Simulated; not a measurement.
Values are calculated unless marked as measured or tabulated.
Ionisation ladder of lutetium, from Lu I to Lu XXII. Each ion is in the ground configuration listed by NIST, and IE = E(next ion) - E(this ion). Code: a radial shooting solver on a logarithmic mesh with Libxc functionals. Model: non-relativistic Kohn-Sham, PBE, spin-polarised, spherical densities, point nucleus; open shells are filled with parallel spins first (spin-orbit coupling, left out, can overturn this in heavy ions); relativity is left out, which matters for an element this heavy.

[
 {"species": "Lu I", "configuration": "[Xe] 4f14 5d1 6s2", "E (hartree)": "-13855.5944", "IE, Delta-SCF (eV)": "6.503", "-e(HOMO) (eV)": "2.855", "HOMO": "5d up", "<r> HOMO (bohr)": "2.64", "IE, NIST (eV)": "5.426", "kind": "exp.", "error (eV)": "+1.077"},
 {"species": "Lu II", "configuration": "[Xe] 4f14 6s2", "E (hartree)": "-13855.3554", "IE, Delta-SCF (eV)": "13.116", "-e(HOMO) (eV)": "10.332", "HOMO": "6s", "<r> HOMO (bohr)": "3.50", "IE, NIST (eV)": "14.13", "kind": "semi-emp.", "error (eV)": "-1.014"},
 {"species": "Lu III", "configuration": "[Xe] 4f14 6s1", "E (hartree)": "-13854.8734", "IE, Delta-SCF (eV)": "19.846", "-e(HOMO) (eV)": "16.801", "HOMO": "6s up", "<r> HOMO (bohr)": "3.26", "IE, NIST (eV)": "20.959", "kind": "exp.", "error (eV)": "-1.113"},
 {"species": "Lu IV", "configuration": "[Xe] 4f14", "E (hartree)": "-13854.1441", "IE, Delta-SCF (eV)": "52.187", "-e(HOMO) (eV)": "41.448", "HOMO": "4f", "<r> HOMO (bohr)": "0.688", "IE, NIST (eV)": "45.25", "kind": "semi-emp.", "error (eV)": "+6.938"},
 {"species": "Lu V", "configuration": "[Xe] 4f13", "E (hartree)": "-13852.2262", "IE, Delta-SCF (eV)": "75.135", "-e(HOMO) (eV)": "63.306", "HOMO": "4f down", "<r> HOMO (bohr)": "0.661", "IE, NIST (eV)": "66.8", "kind": "semi-emp.", "error (eV)": "+8.335"},
 {"species": "Lu VI", "configuration": "[Xe] 4f12", "E (hartree)": "-13849.4651", "IE, Delta-SCF (eV)": "99.865", "-e(HOMO) (eV)": "87.297", "HOMO": "4f down", "<r> HOMO (bohr)": "0.638", "IE, NIST (eV)": "98", "kind": "theory", "error (eV)": "+1.865"},
 {"species": "Lu VII", "configuration": "[Kr] 4d10 4f13 5s2 5p4", "E (hartree)": "-13845.7951", "IE, Delta-SCF (eV)": "110.85", "-e(HOMO) (eV)": "98.890", "HOMO": "4f down", "<r> HOMO (bohr)": "0.645", "IE, NIST (eV)": "117", "kind": "theory", "error (eV)": "-6.2"},
 {"species": "Lu VIII", "configuration": "[Kr] 4d10 4f13 5s2 5p3", "E (hartree)": "-13841.7215", "IE, Delta-SCF (eV)": "131.37", "-e(HOMO) (eV)": "117.66", "HOMO": "4f down", "<r> HOMO (bohr)": "0.637", "IE, NIST (eV)": "136", "kind": "theory", "error (eV)": "-4.6"},
 {"species": "Lu IX", "configuration": "[Kr] 4d10 4f13 5s2 5p2", "E (hartree)": "-13836.8937", "IE, Delta-SCF (eV)": "151.42", "-e(HOMO) (eV)": "137.60", "HOMO": "4f down", "<r> HOMO (bohr)": "0.633", "IE, NIST (eV)": "159", "kind": "theory", "error (eV)": "-7.6"},
 {"species": "Lu X", "configuration": "[Kr] 4d10 4f12 5s2 5p2", "E (hartree)": "-13831.3290", "IE, Delta-SCF (eV)": "169.36", "-e(HOMO) (eV)": "160.53", "HOMO": "5p up", "<r> HOMO (bohr)": "1.22", "IE, NIST (eV)": "185", "kind": "theory", "error (eV)": "-15.6"},
 {"species": "Lu XI", "configuration": "[Kr] 4d10 4f12 5s2 5p1", "E (hartree)": "-13825.1053", "IE, Delta-SCF (eV)": "187.11", "-e(HOMO) (eV)": "178.21", "HOMO": "5p up", "<r> HOMO (bohr)": "1.20", "IE, NIST (eV)": "205", "kind": "theory", "error (eV)": "-17.9"},
 {"species": "Lu XII", "configuration": "[Kr] 4d10 4f12 5s2", "E (hartree)": "-13818.2291", "IE, Delta-SCF (eV)": "224.48", "-e(HOMO) (eV)": "208.99", "HOMO": "4f down", "<r> HOMO (bohr)": "0.606", "IE, NIST (eV)": "238", "kind": "theory", "error (eV)": "-13.5"},
 {"species": "Lu XIII", "configuration": "[Kr] 4d10 4f11 5s2", "E (hartree)": "-13809.9795", "IE, Delta-SCF (eV)": "256.44", "-e(HOMO) (eV)": "240.22", "HOMO": "4f down", "<r> HOMO (bohr)": "0.590", "IE, NIST (eV)": "276", "kind": "theory", "error (eV)": "-19.6"},
 {"species": "Lu XIV", "configuration": "[Kr] 4d10 4f10 5s2", "E (hartree)": "-13800.5554", "IE, Delta-SCF (eV)": "277.93", "-e(HOMO) (eV)": "268.06", "HOMO": "5s down", "<r> HOMO (bohr)": "1.07", "IE, NIST (eV)": "305", "kind": "theory", "error (eV)": "-27.1"},
 {"species": "Lu XV", "configuration": "[Kr] 4d10 4f10 5s1", "E (hartree)": "-13790.3418", "IE, Delta-SCF (eV)": "302.09", "-e(HOMO) (eV)": "291.90", "HOMO": "5s up", "<r> HOMO (bohr)": "1.06", "IE, NIST (eV)": "328", "kind": "theory", "error (eV)": "-25.9"},
 {"species": "Lu XVI", "configuration": "[Kr] 4d10 4f10", "E (hartree)": "-13779.2403", "IE, Delta-SCF (eV)": "340.39", "-e(HOMO) (eV)": "322.77", "HOMO": "4f down", "<r> HOMO (bohr)": "0.566", "IE, NIST (eV)": "361", "kind": "theory", "error (eV)": "-20.6"},
 {"species": "Lu XVII", "configuration": "[Kr] 4d10 4f9", "E (hartree)": "-13766.7312", "IE, Delta-SCF (eV)": "376.48", "-e(HOMO) (eV)": "358.23", "HOMO": "4f down", "<r> HOMO (bohr)": "0.553", "IE, NIST (eV)": "399", "kind": "theory", "error (eV)": "-22.5"},
 {"species": "Lu XVIII", "configuration": "[Kr] 4d10 4f8", "E (hartree)": "-13752.8958", "IE, Delta-SCF (eV)": "413.79", "-e(HOMO) (eV)": "394.94", "HOMO": "4f down", "<r> HOMO (bohr)": "0.541", "IE, NIST (eV)": "438", "kind": "theory", "error (eV)": "-24.2"},
 {"species": "Lu XIX", "configuration": "[Kr] 4d10 4f7", "E (hartree)": "-13737.6893", "IE, Delta-SCF (eV)": "462.20", "-e(HOMO) (eV)": "442.34", "HOMO": "4f up", "<r> HOMO (bohr)": "0.526", "IE, NIST (eV)": "476", "kind": "theory", "error (eV)": "-13.8"},
 {"species": "Lu XX", "configuration": "[Kr] 4d10 4f6", "E (hartree)": "-13720.7039", "IE, Delta-SCF (eV)": "502.70", "-e(HOMO) (eV)": "482.26", "HOMO": "4f up", "<r> HOMO (bohr)": "0.516", "IE, NIST (eV)": "520", "kind": "theory", "error (eV)": "-17.3"},
 {"species": "Lu XXI", "configuration": "[Kr] 4d10 4f5", "E (hartree)": "-13702.2299", "IE, Delta-SCF (eV)": "544.36", "-e(HOMO) (eV)": "523.35", "HOMO": "4f up", "<r> HOMO (bohr)": "0.506", "IE, NIST (eV)": "560", "kind": "theory", "error (eV)": "-15.6"},
 {"species": "Lu XXII", "configuration": "[Kr] 4d10 4f4", "E (hartree)": "-13682.2249", "IE, Delta-SCF (eV)": "587.14", "-e(HOMO) (eV)": "565.57", "HOMO": "4f up", "<r> HOMO (bohr)": "0.497", "IE, NIST (eV)": "600", "kind": "theory", "error (eV)": "-12.9"}
]

Reference values: NIST Atomic Spectra Database (exp. = measured, semi-emp. = semi-empirical, theory = theoretical value adopted there). The ionisation energy per charge of the ion left behind rises most, in proportion, at Lu IV ([Xe] 4f14), from 6.615 to 13.047 eV. Against the entries that are not theoretical the mean signed error is +7.0 % and the largest +19.8 %. Relativity is left out here, which matters for elements this heavy. Open shells are spherical and high-spin; term and fine-structure splittings are not resolved.

Cost: 23 timed runs behind this took 0.17 to 0.29 s of wall time each (median 0.22 s), on one thread (processor not recorded).
